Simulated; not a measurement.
Program: an electronic-structure code. Geometries: PBE0-D4/def2-TZVP. ΔE: electronic, gas phase. CCSD(T)/CBS is the MP2 limit (def2-TZVPP, def2-QZVPP) plus CCSD(T) − MP2 in def2-TZVPP, frozen cores. This one scheme is used for every species. DFT in def2-TZVPP. HSE06 is defined as in plane-wave codes. Scalar relativity is left out up to krypton. Each species was taken in one conformer, which may not be the lowest.

Reaction (ligand exchange at a Zn–C bond): `B[CH2][Zn][NH2]` + `C1N[SiH2]1` → `[NH2][Zn][N]1C[SiH2]1` + `BC`

CCSD(T)/CBS gives -3.0 kJ/mol.

(1) Another level gave +5.0 kJ/mol. Which?
A. HSE06/def2-TZVPP
B. r2SCAN0/def2-TZVPP
C. HF/def2-TZVPP
D. CAM-B3LYP/def2-TZVPP

Largest T1 diagnostic among the species: 0.015.

Results:

(1) A. HSE06 5.0, HF/def2-TZVPP -21.8, CAM-B3LYP -6.8, r2SCAN0 0.8 kJ/mol.

From PBE to PBE0 (25 % exact exchange), in def2-TZVPP and without D4, ΔE moves by −3.9 kJ/mol. Leaving LDA and LC-ωPBE aside and taking each functional with its dispersion term where it has one, the values, not all of them listed here, spread over 18.0 kJ/mol, from BHLYP-D4 to PBE-D4. LDA lies +3.8 kJ/mol from PBE without D4.

CCSD(T)/CBS has its own doubt, a few kJ/mol, so smaller differences from it don't rank the levels.

Wall-clock times of runs on species here (7 to 11 atoms): PBE-D4/def2-TZVPP single point (4 runs), 1.5 to 2.3 s each; PBE0-D4/def2-TZVP vibrational analysis (4 runs), 38 s to 3.2 min each. They ran on 2 to 4 threads of Arm Neoverse V1 or Intel Xeon Platinum 8488C (where recorded). Some hosts were shared with other jobs. The program was a development build.
